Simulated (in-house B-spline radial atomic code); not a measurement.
Orbital energies and mean radii along the 17-electron series, configuration [Ne] 3s2 3p5. The effective charge is n√(-2ε), a non-relativistic measure. Computed with an all-electron radial atomic-structure program (B-spline basis): non-relativistic Hartree-Fock, average of the configuration, point nuclei.

For ions that NIST doesn't list, the configuration is carried over from the isoelectronic series.

This level leaves out relativity, spin-orbit splitting included, which matters for heavy ions.

```json
{"ion": "Cf81+", "Z": "98", "energy of 2p (Eh)": "-988.28", "mean radius of 2p (bohr)": "0.053653", "energy of 2s (Eh)": "-1009.16", "mean radius of 2s (bohr)": "0.063637", "energy of 1s (Eh)": "-4506.04", "mean radius of 1s (bohr)": "0.015419", "effective charge of 2p": "88.917"}
{"ion": "Es82+", "Z": "99", "energy of 2p (Eh)": "-1010.64", "mean radius of 2p (bohr)": "0.053083", "energy of 2s (Eh)": "-1031.74", "mean radius of 2s (bohr)": "0.062969", "energy of 1s (Eh)": "-4601.39", "mean radius of 1s (bohr)": "0.015262", "effective charge of 2p": "89.917"}
{"ion": "Fm83+", "Z": "100", "energy of 2p (Eh)": "-1033.24", "mean radius of 2p (bohr)": "0.052526", "energy of 2s (Eh)": "-1054.58", "mean radius of 2s (bohr)": "0.062316", "energy of 1s (Eh)": "-4697.73", "mean radius of 1s (bohr)": "0.015109", "effective charge of 2p": "90.917"}
{"ion": "Md84+", "Z": "101", "energy of 2p (Eh)": "-1056.1", "mean radius of 2p (bohr)": "0.05198", "energy of 2s (Eh)": "-1077.67", "mean radius of 2s (bohr)": "0.061675", "energy of 1s (Eh)": "-4795.08", "mean radius of 1s (bohr)": "0.014958", "effective charge of 2p": "91.918"}
{"ion": "No85+", "Z": "102", "energy of 2p (Eh)": "-1079.21", "mean radius of 2p (bohr)": "0.051445", "energy of 2s (Eh)": "-1101.01", "mean radius of 2s (bohr)": "0.061048", "energy of 1s (Eh)": "-4893.42", "mean radius of 1s (bohr)": "0.01481", "effective charge of 2p": "92.918"}
{"ion": "Lr86+", "Z": "103", "energy of 2p (Eh)": "?", "mean radius of 2p (bohr)": "?", "energy of 2s (Eh)": "?", "mean radius of 2s (bohr)": "?", "energy of 1s (Eh)": "?", "mean radius of 1s (bohr)": "?", "effective charge of 2p": "?"}
{"ion": "Rf87+", "Z": "104", "energy of 2p (Eh)": "-1126.18", "mean radius of 2p (bohr)": "0.050408", "energy of 2s (Eh)": "-1148.43", "mean radius of 2s (bohr)": "0.059831", "energy of 1s (Eh)": "-5093.11", "mean radius of 1s (bohr)": "0.014524", "effective charge of 2p": "94.918"}
{"ion": "Db88+", "Z": "105", "energy of 2p (Eh)": "-1150.04", "mean radius of 2p (bohr)": "0.049905", "energy of 2s (Eh)": "-1172.52", "mean radius of 2s (bohr)": "0.059241", "energy of 1s (Eh)": "-5194.45", "mean radius of 1s (bohr)": "0.014384", "effective charge of 2p": "95.918"}
{"ion": "Sg89+", "Z": "106", "energy of 2p (Eh)": "-1174.15", "mean radius of 2p (bohr)": "0.049412", "energy of 2s (Eh)": "-1196.86", "mean radius of 2s (bohr)": "0.058662", "energy of 1s (Eh)": "-5296.8", "mean radius of 1s (bohr)": "0.014248", "effective charge of 2p": "96.919"}
{"ion": "Bh90+", "Z": "107", "energy of 2p (Eh)": "?", "mean radius of 2p (bohr)": "?", "energy of 2s (Eh)": "?", "mean radius of 2s (bohr)": "?", "energy of 1s (Eh)": "?", "mean radius of 1s (bohr)": "?", "effective charge of 2p": "?"}
{"ion": "Hs91+", "Z": "108", "energy of 2p (Eh)": "-1223.12", "mean radius of 2p (bohr)": "0.048454", "energy of 2s (Eh)": "-1246.28", "mean radius of 2s (bohr)": "0.057537", "energy of 1s (Eh)": "-5504.49", "mean radius of 1s (bohr)": "0.013982", "effective charge of 2p": "98.919"}
{"ion": "Mt92+", "Z": "109", "energy of 2p (Eh)": "-1247.98", "mean radius of 2p (bohr)": "0.047989", "energy of 2s (Eh)": "-1271.37", "mean radius of 2s (bohr)": "0.056991", "energy of 1s (Eh)": "-5609.83", "mean radius of 1s (bohr)": "0.013853", "effective charge of 2p": "99.919"}
{"ion": "Ds93+", "Z": "110", "energy of 2p (Eh)": "-1273.09", "mean radius of 2p (bohr)": "0.047533", "energy of 2s (Eh)": "-1296.71", "mean radius of 2s (bohr)": "0.056455", "energy of 1s (Eh)": "-5716.18", "mean radius of 1s (bohr)": "0.013726", "effective charge of 2p": "100.92"}
{"ion": "Rg94+", "Z": "111", "energy of 2p (Eh)": "?", "mean radius of 2p (bohr)": "?", "energy of 2s (Eh)": "?", "mean radius of 2s (bohr)": "?", "energy of 1s (Eh)": "?", "mean radius of 1s (bohr)": "?", "effective charge of 2p": "?"}
{"ion": "Cn95+", "Z": "112", "energy of 2p (Eh)": "-1324.06", "mean radius of 2p (bohr)": "0.046646", "energy of 2s (Eh)": "-1348.13", "mean radius of 2s (bohr)": "0.055412", "energy of 1s (Eh)": "-5931.87", "mean radius of 1s (bohr)": "0.01348", "effective charge of 2p": "102.92"}
{"ion": "Fl97+", "Z": "114", "energy of 2p (Eh)": "-1376.03", "mean radius of 2p (bohr)": "0.045792", "energy of 2s (Eh)": "-1400.56", "mean radius of 2s (bohr)": "0.054408", "energy of 1s (Eh)": "-6151.56", "mean radius of 1s (bohr)": "0.013242", "effective charge of 2p": "104.92"}
{"ion": "Mc98+", "Z": "115", "energy of 2p (Eh)": "-1402.39", "mean radius of 2p (bohr)": "0.045376", "energy of 2s (Eh)": "-1427.14", "mean radius of 2s (bohr)": "0.053919", "energy of 1s (Eh)": "-6262.9", "mean radius of 1s (bohr)": "0.013126", "effective charge of 2p": "105.92"}
{"ion": "Lv99+", "Z": "116", "energy of 2p (Eh)": "-1429", "mean radius of 2p (bohr)": "0.044968", "energy of 2s (Eh)": "-1453.98", "mean radius of 2s (bohr)": "0.053439", "energy of 1s (Eh)": "-6375.25", "mean radius of 1s (bohr)": "0.013012", "effective charge of 2p": "106.92"}
{"ion": "Ts100+", "Z": "117", "energy of 2p (Eh)": "-1455.86", "mean radius of 2p (bohr)": "0.044567", "energy of 2s (Eh)": "-1481.07", "mean radius of 2s (bohr)": "0.052967", "energy of 1s (Eh)": "-6488.59", "mean radius of 1s (bohr)": "0.0129", "effective charge of 2p": "107.92"}
{"ion": "Og101+", "Z": "118", "energy of 2p (Eh)": "-1482.97", "mean radius of 2p (bohr)": "0.044174", "energy of 2s (Eh)": "-1508.41", "mean radius of 2s (bohr)": "0.052504", "energy of 1s (Eh)": "-6602.94", "mean radius of 1s (bohr)": "0.01279", "effective charge of 2p": "108.92"}
```

Question: Fill in the row of Lr86+.

Answer: energy of 2p (Eh): -1102.57; mean radius of 2p (bohr): 0.050921; energy of 2s (Eh): -1124.59; mean radius of 2s (bohr): 0.060434; energy of 1s (Eh): -4992.77; mean radius of 1s (bohr): 0.014666; effective charge of 2p: 93.918.

Question: Fill in the row of Bh90+.

Answer: energy of 2p (Eh): -1198.51; mean radius of 2p (bohr): 0.048928; energy of 2s (Eh): -1221.44; mean radius of 2s (bohr): 0.058094; energy of 1s (Eh): -5400.14; mean radius of 1s (bohr): 0.014114; effective charge of 2p: 97.919.

Question: Fill in the row of Rg94+.

Answer: energy of 2p (Eh): -1298.45; mean radius of 2p (bohr): 0.047085; energy of 2s (Eh): -1322.29; mean radius of 2s (bohr): 0.055929; energy of 1s (Eh): -5823.52; mean radius of 1s (bohr): 0.013602; effective charge of 2p: 101.92.

Question: How does the screening of 2p change?

Answer: Z less the effective charge goes from 9.08 at Z = 98 to 9.08 at Z = 118.

Timing: 20 timed runs behind this needed 0.03 to 0.09 s of wall time each (median 0.04 s), on one thread (processor not recorded).
